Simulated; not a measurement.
Ionisation ladder of titanium, from Ti3+ to Ti12+. Each ion is in the ground configuration listed by NIST, and IE = E(next ion) - E(this ion). All-electron calculation, non-relativistic Kohn-Sham, PBE, spin-polarised, spherical densities, point nucleus; open shells are filled with parallel spins first. Program: a radial shooting solver on a logarithmic mesh with Libxc functionals.

species  configuration  E (hartree)  IE, Delta-SCF (eV)  IE, NIST (eV)       kind  error (eV)
Ti3+          [Ar] 3d1   -847.33211              43.765         43.267       exp.      +0.497
Ti4+              [Ar]   -845.72379              99.262          99.30       exp.      -0.037
Ti5+      [Ne] 3s2 3p5   -842.07598              119.54         119.53  semi-emp.        0.0
Ti6+      [Ne] 3s2 3p4   -837.68288              140.23          140.7  semi-emp.        -0.4
Ti7+      [Ne] 3s2 3p3   -832.52934              168.98          170.5  semi-emp.        -1.5
Ti8+      [Ne] 3s2 3p2   -826.31953              192.30          192.1  semi-emp.        +0.2
Ti9+      [Ne] 3s2 3p1   -819.25253              215.85          215.9       exp.        -0.1
Ti10+         [Ne] 3s2   -811.32023              263.84          265.1  semi-emp.        -1.2
Ti11+         [Ne] 3s1   -801.62446              291.35         291.50  semi-emp.        -0.1
Ti12+             [Ne]   -790.91744              788.08         787.67       exp.        +0.4

Reference values: NIST Atomic Spectra Database (exp. = measured, semi-emp. = semi-empirical, theory = theoretical value adopted there). The ionisation energy per charge of the ion left behind rises most, in proportion, at Ti12+ ([Ne]), from 24.279 to 60.622 eV. Against the entries that are not theoretical the mean signed error is 0.0 % and the largest +1.1 %. Open shells are spherical and high-spin; term and fine-structure splittings are not resolved.

Run times: 11 timed runs behind this needed 0.09 to 5.7 s of wall time each (median 0.14 s), on one thread (processor not recorded).
